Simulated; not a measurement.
`FBOC(F)(F)F` + arsine → `FB[AsH2]` + `OC(F)(F)F` at 700 K and 1 bar (ligand exchange at a B–O bond).

Computed with an electronic-structure code on PBE0-D4/def2-TZVP structures; ΔE is electronic, products minus reactants. CCSD(T)/CBS adds triple-zeta CCSD(T) − MP2 to the extrapolated MP2 energy (def2 sets, frozen cores). For As outer-core shells are correlated without core-valence functions, which leaves a few kJ/mol of doubt a bond. Scalar relativity is left out up to krypton. One conformer a species, not always the lowest.

| species | CCSD(T)/CBS energy (Eh) | H − E (kJ/mol) | S (J/(mol·K)) |
| --- | --- | --- | --- |
| `FBOC(F)(F)F` | -537.90160 | 163.1 | 444.4 |
| `[AsH3]` | -2236.79077 | 87.1 | 262.7 |
| `FB[AsH2]` | -2361.43380 | 129.7 | 364.6 |
| `OC(F)(F)F` | -413.21409 | 127.1 | 364.8 |

H − E and S are ideal-gas, rigid-rotor, harmonic terms from PBE0-D4/def2-TZVP, for one conformer and one mirror image of each species. 1 Eh = 2625.50 kJ/mol, R = 8.31446 J/(mol·K).

Question: By hand: ΔE, ΔH, ΔS and ΔG.

Answer: ΔE = (-2361.43380) + (-413.21409) − (-537.90160) − (-2236.79077) = 0.04448 Eh = 116.8 kJ/mol. Δ(H − E) = 129.7 + 127.1 − 163.1 − 87.1 = 6.6, so ΔH = 123.4 kJ/mol. ΔS = 364.6 + 364.8 − 444.4 − 262.7 = 22.3 J/(mol·K). ΔG = 123.4 − 700 × (22.3)/1000 = 107.8 kJ/mol.

Question: By hand: the equilibrium constant, and the temperature at which ΔG would vanish if ΔH and ΔS stayed fixed.

Answer: log₁₀ K = −ΔG/(RT ln 10) = -8.0. ΔG = 0 at ΔH/ΔS = 5534 K, far beyond where these terms or the molecules hold.

ΔH outweighs TΔS. A doubt of 5 kJ/mol in ΔE shifts log₁₀ K by 0.4 here. Other conformers and mirror images would add mixing entropy, several J/(mol·K) or more a flexible species. These are equilibria of isolated gas molecules and say nothing of rates. Largest T1 diagnostic: 0.013 (customary marks: 0.02 for closed shells, 0.045 for open ones).

Wall times of runs on species here (4 to 8 atoms): PBE0-D4/def2-TZVP relaxation (4 runs), 1.4 to 16 s each; PBE0-D4/def2-TZVP vibrational analysis (4 runs), 4.7 to 83 s each. They ran on 2 to 4 threads of Arm Neoverse V2 or Intel Xeon Platinum 8488C (where recorded). Some hosts were shared, so the times are rough. The program was a development build.
